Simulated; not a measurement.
The numbers below are computed, except where a source is named.
Pu II, 93 electrons, occupied as [Rn] 5f6 7p1 (not the ground configuration).

Level of theory: scalar-relativistic Kohn-Sham, r2SCAN, spin-polarised, spherical densities, finite nucleus; open shells are filled with parallel spins first (spin-orbit coupling, left out, can overturn this in heavy ions); meta-GGA in the generalised Kohn-Sham scheme; Fermi nuclear charge, rms radius 5.8948 fm (a radial shooting solver on a logarithmic mesh with Libxc functionals).

Energy parts (Ry):
part                        energy
total                  -59104.9904
kinetic                 70049.8342
electron-nucleus      -150072.8491
Hartree                 21900.1282
exchange-correlation     -982.1037

Orbitals (lengths in bohr, moments of r in powers of bohr; r(90%) holds 90 % of the orbital's charge):
| orbital | occ. | eigenvalue (Ry) | <r^2> | r(90%) | <r^4> | <r> |
|---|---|---|---|---|---|---|
| 1s up | 1 | -8990.148 | 0.0002464 | 0.0245 | 1.748e-07 | 0.01322 |
| 1s down | 1 | -8990.148 | 0.0002464 | 0.0245 | 1.748e-07 | 0.01322 |
| 2s down | 1 | -1697.985 | 0.003668 | 0.0868 | 0.00002367 | 0.05548 |
| 2s up | 1 | -1697.984 | 0.003668 | 0.0868 | 0.00002367 | 0.05548 |
| 2p down | 3 | -1400.711 | 0.003317 | 0.0851 | 0.00002202 | 0.05199 |
| 2p up | 3 | -1400.711 | 0.003317 | 0.0851 | 0.00002202 | 0.05199 |
| 3s up | 1 | -433.1386 | 0.02347 | 0.210 | 0.0008321 | 0.1431 |
| 3s down | 1 | -433.0779 | 0.02347 | 0.210 | 0.0008319 | 0.1431 |
| 3p up | 3 | -350.7552 | 0.02538 | 0.221 | 0.001009 | 0.1478 |
| 3p down | 3 | -350.6918 | 0.02538 | 0.221 | 0.001009 | 0.1478 |
| 3d up | 5 | -281.2440 | 0.02120 | 0.208 | 0.0007833 | 0.1347 |
| 3d down | 5 | -281.1962 | 0.02120 | 0.208 | 0.0007830 | 0.1347 |
| 4s up | 1 | -112.6783 | 0.1078 | 0.442 | 0.01660 | 0.3092 |
| 4s down | 1 | -112.6491 | 0.1079 | 0.442 | 0.01661 | 0.3093 |
| 4p up | 3 | -85.68957 | 0.1263 | 0.481 | 0.02324 | 0.3336 |
| 4p down | 3 | -85.67056 | 0.1264 | 0.481 | 0.02324 | 0.3337 |
| 4d up | 5 | -59.14461 | 0.1377 | 0.511 | 0.02911 | 0.3460 |
| 4d down | 5 | -59.12129 | 0.1377 | 0.511 | 0.02909 | 0.3460 |
| 4f up | 7 | -31.36602 | 0.1355 | 0.526 | 0.03257 | 0.3406 |
| 4f down | 7 | -31.31570 | 0.1354 | 0.526 | 0.03243 | 0.3405 |
| 5s up | 1 | -25.67189 | 0.4613 | 0.906 | 0.2979 | 0.6426 |
| 5s down | 1 | -25.49597 | 0.4579 | 0.902 | 0.2934 | 0.6403 |
| 5p up | 3 | -17.30874 | 0.5873 | 1.03 | 0.4922 | 0.7236 |
| 5p down | 3 | -17.05801 | 0.5821 | 1.02 | 0.4838 | 0.7203 |
| 5d up | 5 | -8.58807 | 0.8131 | 1.23 | 1.001 | 0.8461 |
| 5d down | 5 | -8.26845 | 0.8068 | 1.23 | 0.9921 | 0.8423 |
| 6s up | 1 | -4.33533 | 2.243 | 2.01 | 7.230 | 1.417 |
| 6s down | 1 | -4.04630 | 2.329 | 2.06 | 7.890 | 1.442 |
| 6p up | 3 | -2.32425 | 3.445 | 2.52 | 17.77 | 1.750 |
| 6p down | 3 | -2.12073 | 3.610 | 2.59 | 19.59 | 1.791 |
| 5f up | 6 | -0.78183 | 2.343 | 2.23 | 13.11 | 1.369 |
| 5f down | 0 | -0.45878 | 2.708 | 2.42 | 20.47 | 1.447 |
| 7p up | 1 | -0.44826 | 28.26 | 7.19 | 1146 | 5.045 |

The highest occupied level is 7p up at -6.099 eV. The configuration is held as typed, so some empty levels lie below it. The spin density at the nucleus is -6.32 e/bohr^3 (1s -0.09, 2s -0.86, 3s -22.51, 4s 29.20, 5s -99.26, 6s 87.19). The density falls to 0.001 e/bohr^3 at r = 4.79 bohr. Spin moment in Bohr magnetons: 7. The electron density at the nucleus is 8.022e+06 e/bohr^3 (large components only).

Cost: the run behind this needed 0.26 s of wall time on one thread (processor not recorded).
